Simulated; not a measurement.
A nudged elastic band was laid between two geometries of GaH6NO + H2O (12 atoms, charge 0, multiplicity 1).

These are results of RKS PBE-D4/def2-SVP, not measurements.

```
movable images  : 7
climbing image  : yes
spring          : 5.0 eV/Å²
optimiser       : quadratic models (default)
start path      : through a guess of the saddle point
force threshold : 0.05 eV/Å
iteration limit : 60
end points      : relaxed
```

First end point:

```xyz
12
Properties=species:S:1:pos:R:3
Ga -1.140 -0.160 -0.856
N 0.119 -1.349 0.068
H -0.749 -0.021 -2.378
H -2.602 -0.206 -0.248
H 0.496 1.294 0.462
O -0.416 1.584 -0.034
H 1.107 -0.352 0.691
O 1.588 0.559 1.007
H 0.580 -2.005 -0.575
H -0.327 -1.926 0.794
H -1.012 1.926 0.657
H 2.355 0.656 0.412
```

Last end point:

```xyz
12
Properties=species:S:1:pos:R:3
Ga -1.167 0.035 -0.861
N 0.087 -1.351 0.123
H -0.574 0.004 -2.326
H -2.639 -0.364 -0.427
H 0.899 1.182 0.698
O -0.533 1.564 0.053
H 0.891 -0.743 0.473
O 1.747 0.665 0.925
H 0.461 -2.087 -0.488
H -0.346 -1.810 0.934
H -1.198 1.941 0.655
H 2.373 0.966 0.241
```

Q: Which bonds break or form, and what moves?

A: Bonds broken: H5–O6, H7–O8. Bonds formed: N2–H7, H5–O8.

Q: Give the energies along the band, and the barrier.

A: The forces met the threshold. The highest image is number 2 of 0 to 8, 0.003 eV above the first end and 0.385 eV above the last; the last end lies 0.382 eV below the first. The top lies less than 8 meV above the higher end, about what the thresholds resolve: that end is a shoulder or a very shallow well. A vibrational analysis at the climbing image gives one clearly imaginary mode, 395i cm⁻¹: a first-order saddle point. The orbitals stay closed-shell, which can raise the energy where a bond breaks towards radicals; this wasn't checked here.

| image | path coordinate (Å) | energy (eV) | H5–O6 (Å) | H7–O8 (Å) | N2–H7 (Å) |
| --- | --- | --- | --- | --- | --- |
| 0 | 0.00 | 0.000 | 1.08 | 1.08 | 1.54 |
| 1 | 0.10 | 0.001 | 1.09 | 1.09 | 1.50 |
| 2 | 0.20 | 0.003 | 1.13 | 1.13 | 1.42 |
| 3 | 0.41 | -0.075 | 1.27 | 1.30 | 1.24 |
| 4 | 0.62 | -0.269 | 1.43 | 1.49 | 1.12 |
| 5 | 0.83 | -0.358 | 1.55 | 1.63 | 1.08 |
| 6 | 1.04 | -0.378 | 1.60 | 1.69 | 1.07 |
| 7 | 1.25 | -0.381 | 1.61 | 1.70 | 1.07 |
| 8 | 1.46 | -0.382 | 1.62 | 1.71 | 1.07 |

Q: What is the geometry of the highest image?

A: 
```xyz
12
Properties=species:S:1:pos:R:3:forces:R:3
Ga -1.145 -0.130 -0.845 0.00 0.00 0.00
N 0.143 -1.332 0.068 0.00 0.00 0.00
H -0.776 -0.037 -2.377 0.00 0.00 0.00
H -2.595 -0.224 -0.216 0.00 0.00 0.00
H 0.540 1.250 0.495 0.00 0.00 0.00
O -0.394 1.575 -0.047 0.00 0.00 0.00
H 1.047 -0.404 0.654 0.00 0.00 0.00
O 1.543 0.549 1.016 0.00 0.01 0.00
H 0.608 -1.976 -0.586 0.00 0.00 0.00
H -0.294 -1.921 0.789 0.00 0.00 0.00
H -0.997 1.971 0.608 0.00 0.00 0.00
H 2.320 0.680 0.441 0.00 0.00 0.00
```

The run took 4 min on 2 threads of Intel(R) Xeon(R) Platinum 8488C (Sapphire Rapids), on a shared host, peak memory 0.17 GiB.
